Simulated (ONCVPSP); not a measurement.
LDA (Perdew-Wang 92) ONCV dataset for Cr (Z = 24), scalar-relativistic all-electron reference.

Cr, optimised norm-conserving Vanderbilt (ONCV), made with ONCVPSP 4.0.1 (LDA (Perdew-Wang 92), scalar-relativistic). Core [Ne], reference 3s2 3p6 3d5 4s1. Waves: 3s+4s: rc 1.75 bohr, ncon 4, nbas 7, qcut 6.5 1/bohr, 2 projectors; 3p: rc 1.45 bohr, ncon 4, nbas 9, qcut 8.5 1/bohr, 2 projectors, debl 4 Ha; 3d: rc 1.40 bohr, ncon 5, nbas 9, qcut 13.7 1/bohr, 2 projectors, debl 3.5 Ha. Local part: polynomial inside 0.90 bohr (lpopt 5, dvloc0 6 Ha). Core correction: none.

All-electron outer shells of the reference configuration (LDA (PZ), scalar-relativistic, ld1.x):

| shell | level (eV) | outermost node (bohr) | outermost maximum (bohr) |
| --- | --- | --- | --- |
| 2p | -560.31 | – | 0.20 |
| 3s | -73.56 | 0.36 | 0.78 |
| 3p | -45.35 | 0.33 | 0.80 |
| 4s | -4.20 | 1.12 | 2.74 |
| 3d | -3.13 | – | 0.84 |

What the tests gave:

```
Cutoffs needed      : 59 Ha and 69 Ha (the cutoffs (Ha) at which the residual kinetic energy of the hardest occupied pseudo-wave falls to 1 and 0.1 mHa per electron)
Ghost test          : no bound ghost flagged; no localised positive-energy state flagged
Configuration tests : 2 of 4 tests not solved or not reliable
```

Generation and tests took about 3 s on one core of a shared server CPU.
